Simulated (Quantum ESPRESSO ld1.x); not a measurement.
Species: Fm XXXIII. Configuration: [Xe] 4f14. Calculated with ld1.x of Quantum ESPRESSO 7.5: Dirac Kohn-Sham, PBEsol, spin-unpolarised, spherical densities, point nucleus.

Normalised radial functions P(r) = r R(r) (large component), r in bohr:

| r | 4p3/2 | 5p1/2 | 5p3/2 |
|---|---|---|---|
| 0.001627 | 0.0205 | 0.0744 | 0.0118 |
| 0.002407 | 0.0409 | 0.1054 | 0.0235 |
| 0.003563 | 0.0800 | 0.1512 | 0.0459 |
| 0.005231 | 0.1498 | 0.2162 | 0.0859 |
| 0.007741 | 0.2722 | 0.3073 | 0.1560 |
| 0.01146 | 0.4620 | 0.4170 | 0.2646 |
| 0.01696 | 0.7042 | 0.5094 | 0.4022 |
| 0.02509 | 0.8939 | 0.4947 | 0.5072 |
| 0.03714 | 0.7837 | 0.2398 | 0.4354 |
| 0.05496 | 0.1014 | -0.2858 | 0.0329 |
| 0.08134 | -0.9375 | -0.7115 | -0.5516 |
| 0.1204 | -1.1646 | -0.3167 | -0.5943 |
| 0.1781 | 0.3436 | 0.7681 | 0.3705 |
| 0.2615 | 1.9745 | 0.7666 | 0.9655 |
| 0.3871 | 1.6680 | -0.8899 | -0.3110 |
| 0.5728 | 0.4909 | -1.6316 | -1.5856 |
| 0.8477 | 0.0415 | -0.6717 | -0.9085 |
| 1.255 | 0.0006 | -0.0662 | -0.1234 |
| 1.857 | 0.0000 | -0.0009 | -0.0026 |

4p3/2: eigenvalue -2249.5 eV, 2 radial nodes at r = 0.0572, 0.167 bohr, <r> = 0.312 bohr, 90 % of the charge inside 0.449 bohr. 5p1/2: eigenvalue -1212.1 eV, 3 radial nodes at r = 0.0452, 0.136, 0.320 bohr, <r> = 0.544 bohr, 90 % of the charge inside 0.764 bohr. 5p3/2: eigenvalue -1091.9 eV, 3 radial nodes at r = 0.0562, 0.157, 0.362 bohr, <r> = 0.601 bohr, 90 % of the charge inside 0.841 bohr.

Timing: the calculation behind this took 0.7 s on one thread (processor not recorded).
